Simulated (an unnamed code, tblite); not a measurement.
Forces on CoCl tetraazaporphyrin (C₁₆H₈ClCoN₈) at its PBE-D4/def2-SVP geometry. The state is a singlet with charge 0.

The xTB rows come from tblite. Single mean-field runs in def2-TZVP are fitted with def2-universal-jkfit. The restricted singlet is unstable towards broken spin symmetry in Hartree–Fock (as tested in another run); at PBE-D4/def2-TZVP, r2SCANh-D4/def2-TZVP this wasn't settled.

GFN2-xTB (tblite), largest force 0.87 eV/Å:

```xyz
34
positions Å, forces eV/Å
C    -2.543    1.955    2.687   -0.188   -0.223   -0.061
C    -3.309    0.858    2.414    0.146    0.255    0.057
C    -2.573    0.063    1.442    0.147   -0.043   -0.138
N    -3.031   -1.088    0.974    0.755    0.307   -0.292
C    -2.341   -1.794    0.092    0.122    0.168    0.014
C    -2.818   -3.063   -0.437    0.191   -0.105   -0.204
C    -1.858   -3.519   -1.295   -0.228    0.094    0.169
C    -0.791   -2.530   -1.295    0.092    0.180    0.039
N     0.311   -2.675   -2.017   -0.104    0.717    0.478
C     1.269   -1.761   -1.998   -0.142    0.094    0.118
C     2.489   -1.894   -2.780    0.174    0.244    0.033
C     3.253   -0.796   -2.509   -0.161   -0.240   -0.086
C     2.504    0.014   -1.560   -0.164    0.061    0.111
N     2.975    1.151   -1.071   -0.790   -0.270    0.233
C     2.274    1.869   -0.206   -0.138   -0.147   -0.041
C     2.767    3.120    0.350   -0.208    0.122    0.176
C     1.808    3.575    1.210    0.212   -0.074   -0.197
C     0.725    2.604    1.183   -0.108   -0.162   -0.067
N    -0.365    2.736    1.924    0.068   -0.676   -0.539
C    -1.337    1.837    1.883    0.124   -0.075   -0.146
N    -1.384    0.690    1.110   -0.488    0.176    0.661
N     1.014    1.584    0.293    0.546    0.560    0.310
N     1.284   -0.577   -1.281    0.658   -0.368   -0.367
N    -1.114   -1.472   -0.463   -0.374   -0.754   -0.017
H    -2.733    2.798    3.361    0.118   -0.630   -0.477
H    -4.289    0.566    2.806    0.717    0.230   -0.263
H    -3.779   -3.506   -0.153    0.709    0.296   -0.216
H    -1.828   -4.432   -1.899   -0.043    0.654    0.456
H     2.685   -2.745   -3.442   -0.114    0.626    0.483
H     4.240   -0.511   -2.891   -0.713   -0.235    0.270
H     3.736    3.553    0.081   -0.707   -0.299    0.220
H     1.786    4.479    1.828    0.045   -0.656   -0.452
Co    0.008   -0.009    0.013    0.082   -0.092    0.140
Cl    0.964   -1.079    1.649   -0.238    0.265   -0.406
```

PBE-D4/def2-TZVP (unnamed code), largest force 0.33 eV/Å:

```
C -0.076 -0.097 -0.017
C 0.064 0.103 0.032
C 0.033 0.067 -0.015
N 0.011 -0.004 0.006
C 0.042 0.001 -0.063
C 0.082 -0.050 -0.078
C -0.093 0.033 0.077
C -0.056 0.045 0.023
N 0.005 0.001 0.014
C 0.017 0.073 -0.004
C 0.080 0.098 0.019
C -0.061 -0.107 -0.031
C -0.059 -0.037 -0.030
N -0.001 -0.010 0.010
C -0.068 0.031 0.021
C -0.082 0.047 0.080
C 0.095 -0.033 -0.074
C 0.030 -0.017 -0.067
N 0.004 -0.011 0.003
C -0.044 -0.044 -0.041
N -0.136 0.053 0.170
N 0.144 0.157 0.074
N 0.171 -0.093 -0.107
N -0.107 -0.198 -0.014
H 0.044 -0.255 -0.197
H 0.290 0.097 -0.109
H 0.287 0.121 -0.093
H -0.022 0.268 0.183
H -0.046 0.258 0.193
H -0.292 -0.096 0.105
H -0.290 -0.117 0.087
H 0.018 -0.264 -0.188
Co 0.056 -0.064 0.098
Cl -0.039 0.043 -0.067
```

r2SCANh-D4/def2-TZVP (unnamed code), largest force 0.78 eV/Å:

```
C -0.165 -0.294 -0.093
C 0.226 0.265 0.045
C 0.252 0.081 -0.141
N 0.411 0.163 -0.154
C 0.245 0.151 -0.091
C 0.269 -0.084 -0.208
C -0.220 0.149 0.229
C -0.007 0.269 0.133
N -0.054 0.386 0.263
C -0.085 0.240 0.157
C 0.169 0.295 0.097
C -0.221 -0.271 -0.042
C -0.283 -0.047 0.089
N -0.425 -0.150 0.130
C -0.275 -0.114 0.039
C -0.268 0.079 0.211
C 0.224 -0.150 -0.224
C -0.024 -0.234 -0.186
N 0.038 -0.368 -0.289
C 0.053 -0.206 -0.211
N -0.534 0.247 0.504
N 0.446 0.611 0.171
N 0.552 -0.268 -0.470
N -0.426 -0.635 -0.138
H 0.097 -0.507 -0.388
H 0.579 0.184 -0.215
H 0.571 0.243 -0.175
H -0.033 0.530 0.366
H -0.096 0.506 0.389
H -0.577 -0.187 0.218
H -0.572 -0.242 0.174
H 0.033 -0.529 -0.366
Co 0.242 -0.271 0.414
Cl -0.141 0.156 -0.240
```

Wall-clock times with 34 atoms in the input: PBE-D4/def2-TZVP single point in the unnamed code, 11 s on one NVIDIA H100 GPU, with 2 threads; r2SCANh-D4/def2-TZVP single point in the unnamed code, 14 s on one NVIDIA H100 GPU, with 2 threads. They ran on 2 threads of AMD EPYC 7R13, plus one NVIDIA H100 GPU. The times give a sense of scale, and aren't a controlled comparison. The hosts and some GPUs were shared, so the times are rough. The unnamed code was a development build.
